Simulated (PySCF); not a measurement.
C3H9BO.
Atom-mapped SMILES: `[BH2:1][O:2][CH:3]([CH3:4])[CH3:5]` (hydrogens: H6, H7 on B1; H8 on C3; H9, H10, H11 on C4; H12, H13, H14 on C5)

Cartesian coordinates in Å at the PBE0-D3(BJ)/def2-SVP level; atoms count from 1:
```
atom  x, y, z in Å
B1     2.0002   -0.6321   -0.4840
O2     0.7468   -0.7822   -0.0422
C3    -0.2437    0.2370   -0.1376
C4    -0.6880    0.6031    1.2649
C5    -1.3771   -0.2782   -1.0024
H6     2.3525    0.4116   -0.9991
H7     2.7470   -1.5726   -0.3440
H8     0.2161    1.1190   -0.6205
H9     0.1553    0.9953    1.8517
H10   -1.4758    1.3698    1.2342
H11   -1.0840   -0.2841    1.7821
H12   -1.8078   -1.1907   -0.5628
H13   -1.0172   -0.5205   -2.0130
H14   -2.1722    0.4766   -1.0891
```

Computed with core-valence-separated Tamm–Dancoff BHandHLYP/aug-pcX-1 (pcseg-1 on H) in PySCF, non-relativistic, gas phase, PBE0-D3(BJ)/def2-SVP geometry. The energies are unshifted.

Q: List the boron K-edge absorption lines.

A: 
```tsv
E (eV)	f	core hole on	main final orbital
187.00	0.0822	B1	LUMO (58 %)
191.37	0.0107	B1	spread
191.79	0.0185	B1	LUMO+2 (40 %)
191.87	0.0005	B1	LUMO+1 (36 %)
192.15	0.0081	B1	LUMO (38 %)
192.52	0.0040	B1	LUMO+1 (30 %)
```

The first line with a tenth or more of the strongest one's intensity is at 187.00 eV (f = 0.082), with the hole on B1 (three-coordinate boron). It is also the strongest listed.

Q: What does the O 1s absorption edge look like?

A: 
```csv
E (eV),f,core hole on,main final orbital
531.36,0.0265,O2,LUMO (72 %)
534.37,0.0065,O2,LUMO+1 (59 %)
534.63,0.0242,O2,spread
534.94,0.0005,O2,LUMO+2 (73 %)
535.25,0.0000,O2,LUMO+3 (74 %)
535.30,0.0006,O2,LUMO+4 (48 %)
535.57,0.0037,O2,LUMO+5 (62 %)
```

The first line with a tenth or more of the strongest one's intensity is at 531.36 eV (f = 0.027), with the hole on O2 (boron-bound oxygen). It is also the strongest listed.

Q: Give energies, oscillator strengths and core holes at the C K edge.

A: 
| E (eV) | f | core hole on | main final orbital |
| --- | --- | --- | --- |
| 285.36 | 0.0222 | C4/C5 | LUMO+1 (2 roots, f summed) |
| 285.93 | 0.0372 | C4/C5 | LUMO (2 roots, f summed) |
| 286.16 | 0.0494 | C4/C5 | LUMO+2 (2 roots, f summed) |
| 286.57 | 0.0258 | C4/C5 | spread (2 roots, f summed) |
| 286.83 | 0.0079 | C4/C5 | LUMO+3 (2 roots, f summed) |
| 287.20 | 0.0416 | C3 | spread |
| 287.29 | 0.0100 | C4/C5 | spread (2 roots, f summed) |
| 287.44 | 0.0000 | C3 | LUMO (91 %) |

The first line with a tenth or more of the strongest one's intensity is at 285.36 eV (f = 0.022, sum of 2), with the hole on C4/C5 (methyl carbon). The strongest listed is at 286.16 eV (f = 0.049, sum of 2; C4/C5).

Roots within 0.03 eV whose holes lie on the same, on equivalent or on shared atoms are summed into one line, and the highest roots are left out, as the search may have cut off their partners. Final orbitals are the ground state's empty Kohn–Sham orbitals.

Q: What is the summed oscillator strength of the listed B K lines, and their intensity-weighted mean energy?

A: Σf = 0.124 over 6 lines from 187.00 to 192.52 eV; the weighted mean is 188.63 eV. The strongest line holds 66 % of the sum.

The list ends where the root search ended, not at a threshold.

One conformer stands for the species.

Run time: the PySCF run behind this (14 atoms in its input) needed 41 s of wall time on one thread (processor not recorded).
